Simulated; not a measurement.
Reactions of H$_{6}$OSi$_{2}$Te (`O[SiH]([SiH3])[TeH]`).

Isolated molecules relaxed with PBE0-D4/def2-TZVP; ΔE leaves out vibrations. CCSD(T)/CBS adds triple-zeta CCSD(T) − MP2 to the extrapolated MP2 energy (def2 sets, frozen cores). This one scheme is used for every species. Elements past krypton have def2 core potentials. For As, Ge, Mg, Se, Te outer-core shells are correlated without core-valence functions, which leaves a few kJ/mol of doubt a bond. Scalar relativity is left out up to krypton. Each species was taken in one conformer, which may not be the lowest.

```
                                                                                     reaction  CCSD(T)/CBS(def2) (kJ/mol)
                          `O[SiH]([SiH3])[TeH]` + `N[AsH2]` → `N[AsH][SiH3]` + `O[SiH2][TeH]`                         -22
                  `O[SiH]([SiH3])[TeH]` + `[OH][Mg][F]` → `[F][Mg][O][SiH3]` + `O[SiH2][TeH]`                        -118
                      `O[SiH]([SiH3])[TeH]` + `[AlH2][Cl]` → `O[SiH]([SiH3])[AlH][Cl]` + H₂Te                          73
                                 `O[SiH]([SiH3])[TeH]` + `CCl` → `ClC[TeH]` + `O[SiH2][SiH3]`                         122
              `O[SiH]([SiH3])[TeH]` + `[NH2][Zn][OH]` → `[NH2][Zn][O][SiH3]` + `O[SiH2][TeH]`                        -105
                                    `O[SiH]([SiH3])[TeH]` + CH₃OH → `CO[SiH](O)[SiH3]` + H₂Te                           ?
`O[SiH]([SiH3])[TeH]` + `[CH3][GeH]([NH2])[SH]` → `[NH2][GeH]([SH])[TeH]` + `C[SiH](O)[SiH3]`                          -6
                 `O[SiH]([SiH3])[TeH]` + `O=C(O)[SeH]` → `O=C([SeH])O[SiH3]` + `O[SiH2][TeH]`                         -77
                  `O[SiH]([SiH3])[TeH]` + `O[SiH](O)O` → `O[Si](O)(O)[TeH]` + `O[SiH2][SiH3]`                           ?
                      `O[SiH]([SiH3])[TeH]` + `O[SiH2]F` → `O[SiH](F)[TeH]` + `O[SiH2][SiH3]`                           ?
```

Problem. Fill in the missing values. (An estimate is asked.)

Solution. The program gave: `O[SiH]([SiH3])[TeH]` + CH₃OH → `CO[SiH](O)[SiH3]` + H₂Te: -35.1 kJ/mol; `O[SiH]([SiH3])[TeH]` + `O[SiH](O)O` → `O[Si](O)(O)[TeH]` + `O[SiH2][SiH3]`: +21.2 kJ/mol; `O[SiH]([SiH3])[TeH]` + `O[SiH2]F` → `O[SiH](F)[TeH]` + `O[SiH2][SiH3]`: +18.5 kJ/mol.

Largest T1 diagnostic: 0.017, for `[NH2][Zn][OH]`.

Wall-clock times of runs on species here (3 to 13 atoms): PBE0-D4/def2-TZVP relaxation (25 runs), 1.4 s to 2.9 min each on 2 to 4 threads, plus one NVIDIA H100 GPU for one of the runs; PBE0-D4/def2-TZVP vibrational analysis (22 runs), 1.5 s to 5.3 min each on 2 to 4 threads. They ran on various AMD EPYC, Arm Neoverse and Intel Xeon processors (where recorded). Some hosts and some GPUs were shared, so the times are rough. The program was a development build.
